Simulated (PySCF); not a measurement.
A GIAO shielding run with PySCF 2.14.0 with density-fitted response routines (density fitting, non-relativistic, gas phase) on `C=CC[C](C)(C)[GeH]1[CH2]C[CH2]1`, C$_{9}$H$_{18}$Ge:

```
$ OMP_NUM_THREADS=1 python probes_run.py task.json out

{"job": {"kind": "nmr", "xc": "B97-2", "basis": "pcSseg-1", "pop": false}, "charge": 0, "multiplicity": 1}
C      1.523671     2.321850     0.269513
C      0.489978     1.488819     0.139860
C      0.310419     0.499585    -0.968189
C      0.409251    -0.984028    -0.558364
C      1.798620    -1.302034    -0.008975
C      0.119923    -1.848504    -1.784409
Ge    -0.934290    -1.411510     0.842150
C     -2.832220    -1.261689     0.290123
C     -2.836873    -2.792535     0.047462
C     -1.607619    -3.273984     0.858041
H      1.595338     3.021288     1.106736
H      2.336921     2.336413    -0.463650
H     -0.299908     1.516015     0.902134
H     -0.676072     0.665094    -1.438033
H      1.064687     0.689937    -1.754712
H      2.045112    -0.683570     0.867565
H      2.569828    -1.108491    -0.776593
H      1.885304    -2.360821     0.284021
H     -0.882062    -1.653635    -2.199335
H      0.852097    -1.635976    -2.583488
H      0.187673    -2.922966    -1.553696
H     -0.523036    -0.803809     2.203949
H     -3.465847    -0.970600     1.142209
H     -3.112288    -0.637424    -0.571002
H     -3.782505    -3.291484     0.320135
H     -2.675521    -2.998051    -1.023241
H     -1.875438    -3.569564     1.884556
H     -1.023531    -4.090611     0.410145
```

Hardware: 1 thread of an AMD EPYC, shared host. The job also computes ring-centre shieldings.

Problem. How large is the calculation?

Solution. 104 electrons, 284 basis functions and 1539 auxiliary functions.

Problem. How long does it take, and how much memory does it need?

Solution. 3.5 min of wall time, with 12 SCF cycles and 4 response iterations; peak memory 1.4 GiB. Times on a shared host scatter by some tens of per cent.

Problem. And these other runs on the same molecule and hardware: GIAO shielding at PBE0/pcSseg-1?

Solution. PBE0/pcSseg-1: 284 functions, 4.2 min.
